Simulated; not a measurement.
Consider the redistribution: `CN[BH][AlH2]` + `OB[SiH3]` → `O[BH][AlH2]` + `CNB[SiH3]`.

Gas-phase electronic energies from the program, PBE0-D4/def2-TZVP geometries. CCSD(T)/CBS adds triple-zeta CCSD(T) − MP2 to the extrapolated MP2 energy (def2 sets, frozen cores). One conformer a species, not always the lowest.

| species | MP2/CBS(def2) energy (Eh) |
| --- | --- |
| `CN[BH][AlH2]` | -363.69886 |
| `OB[SiH3]` | -392.01967 |
| `O[BH][AlH2]` | -344.33981 |
| `CNB[SiH3]` | -411.37923 |

Problem. Work out ΔE.

Solution. ΔE = (-344.33981) + (-411.37923) − (-363.69886) − (-392.01967) = -0.00051 Eh = -0.3 kcal/mol. CCSD(T)/CBS gives -0.4 kcal/mol.

Problem. What do rigid-rotor, harmonic-oscillator terms from PBE0-D4/def2-TZVP frequencies (298.15 K, 1 bar) make of the CCSD(T)/CBS value? (An estimate is asked.)

Solution. The program gave: ΔZPE = -0.1 kcal/mol, ΔH = -0.4 kcal/mol, ΔS = -2 J/(mol·K), ΔG = -0.2 kcal/mol.

Largest T1 diagnostic among the species: 0.014.

Leaving LDA and LC-ωPBE aside and taking each functional with its dispersion term where it has one, the values, not all of them listed here, spread over 0.5 kcal/mol, from BHLYP-D4 to B97M-V.

Wall-clock times of runs on species here (7 to 12 atoms): PBE0-D4/def2-TZVP relaxation (4 runs), 6 to 44 s each; PBE0-D4/def2-TZVP vibrational analysis (4 runs), 17 s to 3.5 min each. They ran on 2 threads of AMD EPYC 9R45 or Arm Neoverse V1. The hosts were shared with other jobs. The program was a development build.
